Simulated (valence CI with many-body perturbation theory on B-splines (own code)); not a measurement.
Hyperfine factors and g values of Fr⁷⁴⁺

Computed by valence CI with perturbative core correlation (CI+MBPT): three valence electrons over a frozen Dirac-Fock core [Ne], radial functions for each j: 11 s, 11 p, 10 d, 8 f, 5 g, 2 h, with the one-electron correlation potential Σ1 (screened to all orders), the two-electron term Σ2, the three-electron term Σ3, Breit, model QED; selected single and double excitations, second order for the rest, scaled by the run's own slope (own B-spline code, finite nucleus).

No measured spectrum was set against this ion. As an estimate, large intervals hold to a few tenths of a per cent, small ones and those within an open d or f shell to about a per cent.

A/g_I is the dipole constant over the nuclear g factor μ/I (μ in nuclear magnetons, uniformly magnetised nucleus), B/Q the quadrupole constant per barn. Both hold the static response of the core; the bare values leave it out. Large factors of s and p1/2 electrons are usually good to 5 to 10 %; those of open d and f shells near neutrality can be off by tens of per cent, and small factors of p3/2, d and f electrons come from cancelling terms and can be off by a factor of two or in sign, in half-filled shells by more. B is blank for J = 1/2, where it vanishes, and for nearly pure S terms. Energies count from the lowest level.

Levels are named by their leading jj configuration (3d3/2^4 stands for four electrons in 3d with j = 3/2), which in mixed levels can hold well under half, so a name can repeat and another be missing. Letters in brackets count levels of one name in rising energy.

```csv
Level,E (eV),g,A/g_I (MHz),A/g_I bare,B/Q (MHz/b),B/Q bare
(3s^2 3p1/2) J=1/2,0.0,0.638,4590000,4520000,,
(3s 3p1/2^2) J=1/2,220.1,2.045,1.32e+07,1.30e+07,,
(3s^2 3p3/2) J=3/2,797.6,1.314,392000,390000,809000,800000
(3s 3p1/2 3p3/2) J=3/2 [a],978.6,1.604,2750000,2710000,660000,653000
(3s 3p1/2 3p3/2) J=5/2,1001.6,1.320,3760000,3700000,713000,706000
(3s 3p1/2 3p3/2) J=3/2 [b],1024.3,0.968,452000,452000,326000,324000
(3s 3p1/2 3p3/2) J=1/2,1039.1,1.284,-5250000,-5140000,,
(3s^2 3d3/2) J=3/2,1088.4,0.832,36000,44600,212000,214000
(3s 3p1/2 3d3/2) J=3/2 [a],1233.1,0.753,-604000,-585000,298000,298000
(3s^2 3d5/2) J=5/2,1247.6,1.185,119000,123000,164000,166000
(3p1/2^2 3p3/2) J=3/2,1251.1,1.021,431000,431000,507000,502000
(3s 3p1/2 3d3/2) J=5/2,1260.0,1.004,3660000,3600000,95000,98900
(3s 3p1/2 3d3/2) J=1/2,1293.9,0.409,-5580000,-5460000,,
(3s 3p1/2 3d3/2) J=3/2 [b],1306.2,1.262,3120000,3070000,193000,192000
(3s 3p1/2 3d5/2) J=5/2 [a],1433.2,1.344,1220000,1210000,155000,157000
(3s 3p1/2 3d5/2) J=7/2,1452.2,1.225,2600000,2560000,80700,84600
(3s 3p1/2 3d5/2) J=5/2 [b],1464.4,1.029,-39500,-30700,157000,158000
(3s 3p1/2 3d5/2) J=3/2,1468.9,1.111,-3290000,-3220000,89300,91200
(3p1/2^2 3d3/2) J=3/2,1502.9,0.774,215000,216000,143000,146000
(3p1/2^2 3d5/2) J=5/2,1696.2,1.184,71300,80600,132000,135000
(3s 3p3/2^2) J=5/2,1789.6,1.434,2960000,2910000,103000,102000
(3s 3p3/2^2) J=1/2,1836.3,1.940,1.33e+07,1.30e+07,,
(3s 3p3/2^2) J=3/2,1845.0,1.184,-2180000,-2130000,-81600,-80700
(3p1/2 3p3/2^2) J=5/2,2025.4,1.183,1910000,1880000,48200,47900
(3p1/2 3p3/2^2) J=3/2,2034.6,1.424,134000,144000,-15100,-15200
(3p1/2 3p3/2^2) J=1/2,2054.1,1.277,8340000,8180000,,
(3s 3p3/2 3d3/2) J=3/2 [a],2058.2,1.255,937000,929000,22700,19800
(3s 3p3/2 3d3/2) J=1/2 [a],2061.6,1.532,1950000,1920000,,
(3s 3p3/2 3d3/2) J=7/2,2066.7,1.202,2130000,2100000,917000,911000
(3s 3p3/2 3d3/2) J=5/2 [a],2067.4,1.171,886000,879000,404000,399000
(3s 3p3/2 3d3/2) J=3/2 [b],2103.8,0.992,721000,715000,-406000,-401000
(3s 3p3/2 3d3/2) J=5/2 [b],2117.2,0.976,-314000,-300000,413000,413000
(3s 3p3/2 3d3/2) J=1/2 [b],2126.0,0.613,3260000,3200000,,
(3s 3p3/2 3d5/2) J=9/2,2205.6,1.314,1640000,1620000,980000,974000
(3s 3p3/2 3d5/2) J=5/2 [a],2232.8,1.338,2500000,2460000,-436000,-430000
(3s 3p3/2 3d5/2) J=7/2 [a],2242.2,1.258,1080000,1070000,444000,443000
(3s 3p3/2 3d5/2) J=3/2 [a],2247.7,1.131,-1270000,-1230000,-461000,-456000
(3p1/2 3p3/2 3d3/2) J=5/2 [a],2266.3,0.944,1220000,1200000,-58300,-56200
(3s 3p3/2 3d5/2) J=7/2 [b],2267.4,1.190,-282000,-268000,473000,472000
(3p1/2 3p3/2 3d3/2) J=3/2 [a],2276.7,0.884,725000,718000,-445000,-440000
```

Cost: the run behind this took 30 s of wall time on one thread of AMD EPYC 9R45 (Zen 5). The host was shared with other jobs.
